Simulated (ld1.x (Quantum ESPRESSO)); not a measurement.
# Building the ultrasoft potential for Cl (LDA (PZ), fully relativistic).

| Quantity | Value |
| --- | --- |
| Element | chlorine |
| Generator | ld1.x (Quantum ESPRESSO) 7.5 |
| Type | ultrasoft |
| Functional | LDA (PZ) |
| Relativity | fully relativistic |
| Frozen core | [Ne] |
| Valence charge | 7 |
| Reference configuration | 3s1.5 3p5.5 |
| Partial waves | 3s (bound): rcut 0.80, rcutus 1.10 bohr; 3s channel at -1.15 Ry: rcut 0.80, rcutus 1.10 bohr; 3p (bound): rcut 1.15, rcutus 1.55 bohr; 3p channel at 0.65 Ry: rcut 1.15, rcutus 1.55 bohr; 3d channel at 0.15 Ry: rcut 1.75, rcutus 1.85 bohr; 3d channel at 2.4 Ry: rcut 1.75, rcutus 1.85 bohr |
| Local potential | all-electron potential smoothed inside 0.95 bohr (lloc = -1) |
| Core correction | none |
| Augmentation charge | PSQ, inside the norm-conserving radii |

Open shells are filled in proportion to 2j + 1 (rel_dist='average').

What the tests gave:

| Property | Result |
| --- | --- |
| Cutoffs needed | 35 Ry and 60 Ry (the cutoffs (Ry, on a coarse ladder) from which the occupation-weighted sum of valence levels, in a spherical-Bessel basis at the reference potential, stays within 10 and 1 mRy of its value at 400 Ry) |
| Ghost test | ghost state, extra bound levels that the all-electron valence spectrum of the same l lacks: s at -125.9 eV; a true bound ghost makes a file unfit for plane-wave use (spherical-Bessel basis up to 400 Ry, 20 bohr box) |
| Largest excitation error | +119 meV (all-electron minus pseudo) for 3s2 3p2, out of 7 test configurations |
| Lowest eigenvalue of the overlap operator | 0.60 (s channel) |
| Density cutoff estimated by the generator | 345 Ry |

Generation and tests took about 2.5 s on one core of a shared server CPU.
